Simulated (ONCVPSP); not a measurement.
# Scattering properties, ONCV potential for caesium (Cs)

ONCVPSP 4.0.1 input, shortened (lines: element, Z, core and valence counts, functional; n l f; lmax; l rc ep ncon nbas qcut; lloc lpopt rc5 dvloc0; l nproj debl; icmod fcfact rcfact), PBEsol, scalar-relativistic:

```
  Cs 55.00    9    3  -116133      upf
    1    0    2.00
    2    0    2.00
    2    1    6.00
    3    0    2.00
    3    1    6.00
    3    2   10.00
    4    0    2.00
    4    1    6.00
    4    2   10.00
    5    0    2.00
    5    1    6.00
    6    0    1.00
    2
    0    2.50    0.00    4    8    5.30
    1    2.45    0.00    4    7    5.00
    2    2.15    0.10    5    8    4.80
    4    3    1.35   -1.00
    0    3    2.70
    1    2    0.90
    2    2    1.00
    2    0.25    0.90
```

The phase is arctan(r·R′/R) of the radial function R(r), unwrapped; energies in Ha, scanned from -2 to 5 Ha. A pole is an energy at which the radial function vanishes at the test radius. The pseudo phase is shifted by a multiple of π to meet the all-electron one at the reference energy, and phase errors are pseudo minus all-electron; the curves can meet again beyond the range given. Levels narrower than the energy grid can be missing from the lists of poles.

**Question.** For each channel, where are the poles, and over which energies does the pseudopotential scatter like the atom?

**Answer.**

```csv
channel,radius (bohr),reference energy (Ha),"poles, all-electron","poles, pseudo",unbroken range about the reference energy with phases within 0.05 rad,phase error 1 Ha above the reference energy (rad)
s,2.53,-0.08,"-0.67, 3.51","-0.67, 3.51",the whole range,-0.000
p,2.49,-0.50,"0.10, 4.56","0.10, 3.40",below 1.8,-0.000
d,2.18,0.10,2.11,"2.06, 4.05",below 2.7,+0.000
```

Note: no bound ghost flagged; GHOST(+) flagged for s at 37.3 eV.

Phases in the s channel:

```tsv
E (Ha)	all-electron	pseudo
-1.98	1.180	1.180
-1.80	1.102	1.102
-1.62	0.961	0.961
-1.44	0.626	0.627
-1.26	-0.276	-0.276
-1.08	-1.103	-1.103
-0.90	-1.405	-1.405
-0.72	-1.544	-1.544
-0.54	-1.631	-1.631
-0.36	-1.697	-1.697
-0.18	-1.757	-1.757
0.00	-1.821	-1.821
0.18	-1.898	-1.898
0.36	-2.002	-2.002
0.54	-2.161	-2.161
0.72	-2.438	-2.438
0.90	-2.933	-2.933
1.08	-3.557	-3.557
1.26	-3.987	-3.988
1.44	-4.222	-4.222
1.62	-4.357	-4.357
1.80	-4.444	-4.444
1.98	-4.504	-4.504
2.16	-4.548	-4.548
2.34	-4.583	-4.583
2.52	-4.611	-4.611
2.70	-4.635	-4.635
2.88	-4.655	-4.655
3.06	-4.673	-4.673
3.24	-4.689	-4.689
3.42	-4.705	-4.705
3.60	-4.720	-4.720
3.78	-4.734	-4.734
3.96	-4.748	-4.748
4.14	-4.763	-4.763
4.32	-4.779	-4.779
4.50	-4.797	-4.797
4.68	-4.816	-4.816
4.86	-4.839	-4.840
```

Time and hardware: the ONCVPSP run behind this took 6.4 s on one thread (processor not recorded).
